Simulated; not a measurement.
Input (PBE0/def2-TZVPD):

Input:
```yaml
crystal:
  periodic: [false, false, false]
  atoms:
    - {symbol: Hf, position_ang: [-0.00000000, -0.00000000, -0.02567565]}
    - {symbol: H, position_ang: [0.00000000, 0.00000000, 1.84864666]}
basis:
  gaussian:
    orbitals: def2-TZVPD
hamiltonian:
  xc: {name: PBE0}
total_charge: -1
magnetization: {spin_polarized: true, initial_magnetization: 4}
```

End of the output:

```
integrals: 0.01 GiB planned
490 factors; their error is unknown
mean field: 0.15 GiB planned
mean field evaluation 1: about -1313.2522 eV, gradient 1.6e1 eV
mean field evaluation 2: about -1304.0077 eV, gradient 4.2e1 eV
mean field evaluation 4: about -1316.4149 eV, gradient 8.8e0 eV
mean field evaluation 8: about -1317.6157 eV, gradient 1.2e0 eV
mean field evaluation 16: about -1317.6749 eV, gradient 2.0e-2 eV
mean field evaluation 32: about -1317.7092 eV, gradient 2.8e-3 eV
mean field evaluation 64: about -1317.6973 eV, gradient 4.5e-5 eV
mean field evaluation 96: about -1317.4817 eV, gradient 5.8e-2 eV
mean field evaluation 128: about -1317.7030 eV, gradient 7.0e-2 eV
mean field evaluation 160: about -1317.7073 eV, gradient 6.4e-2 eV
mean field evaluation 192: about -1317.7024 eV, gradient 7.3e-3 eV
mean field evaluation 224: about -1317.7090 eV, gradient 3.8e-2 eV
mean field evaluation 256: about -1317.6121 eV, gradient 7.6e-1 eV
mean field -1317.70925112 eV, -48.4249218032 hartree, gradient 7.4e-6 eV, S^2 6.002656; 17 other end points of the search recorded, 0 dependent functions left out
reference -1317.70927803 eV, -48.4249227924 hartree; 9, 5 occupied and 43, 47 virtual orbitals, 490 factors
Total energy: -1317.70927803 eV, -48.4249227924 hartree
```

This state (charge -1, quintet) is run at the relaxed geometry of the species with charge 0 and multiplicity 4.
